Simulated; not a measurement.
The same group exchange along the group B, Al, Ga, In.

Isolated molecules relaxed with PBE0-D4/def2-TZVP; ΔE leaves out vibrations. CCSD(T)/CBS adds triple-zeta CCSD(T) − MP2 to the extrapolated MP2 energy (def2 sets, frozen cores). This one scheme is used for every species. DFT in def2-TZVPP. def2 core potentials past Kr. For Ga, Ge, In, Se outer-core shells are correlated without core-valence functions, which leaves a few kJ/mol of doubt a bond. Scalar relativity is left out up to krypton. Each species was taken in one conformer, which may not be the lowest.

```json
{"reaction": "`C[Se]B(F)F` + GeH₄ → `C[Se][GeH3]` + `FBF`", "CCSD/CBS(def2) (eV)": "-0.04", "LDA (SPW92) (eV)": "0.16", "B2PLYP (eV)": "-0.02", "CCSD(T)/CBS(def2) (eV)": "-0.02"}
{"reaction": "`C[Se][Al]([F])[F]` + GeH₄ → `C[Se][GeH3]` + `[F][AlH][F]`", "CCSD/CBS(def2) (eV)": "0.56", "LDA (SPW92) (eV)": "0.59", "B2PLYP (eV)": "0.54", "CCSD(T)/CBS(def2) (eV)": "0.56"}
{"reaction": "`C[Se][Ga]([F])[F]` + GeH₄ → `C[Se][GeH3]` + `[F][GaH][F]`", "CCSD/CBS(def2) (eV)": "0.42", "LDA (SPW92) (eV)": "0.42", "B2PLYP (eV)": "0.42", "CCSD(T)/CBS(def2) (eV)": "0.42"}
{"reaction": "`C[Se][In]([F])[F]` + GeH₄ → `C[Se][GeH3]` + `[F][InH][F]`", "CCSD/CBS(def2) (eV)": "0.47", "LDA (SPW92) (eV)": "0.41", "B2PLYP (eV)": "0.46", "CCSD(T)/CBS(def2) (eV)": "0.48"}
```

Largest T1 diagnostic: 0.017, for `[F][InH][F]`.

Wall times of runs on species here (4 to 9 atoms): PBE0-D4/def2-TZVPP single point (10 runs), 0.6 to 4.6 s each; PBE0-D4/def2-TZVP relaxation (10 runs), 2.5 to 72 s each; CCSD(T)/def2-TZVPP single point (10 runs), 2.8 s to 5 min each; PBE0-D4/def2-TZVP vibrational analysis (10 runs), 9 s to 3 min each. They ran on 2 to 4 threads of Arm Neoverse V1 or Arm Neoverse V2 (where recorded). Some hosts were shared with other jobs. The program was a development build.
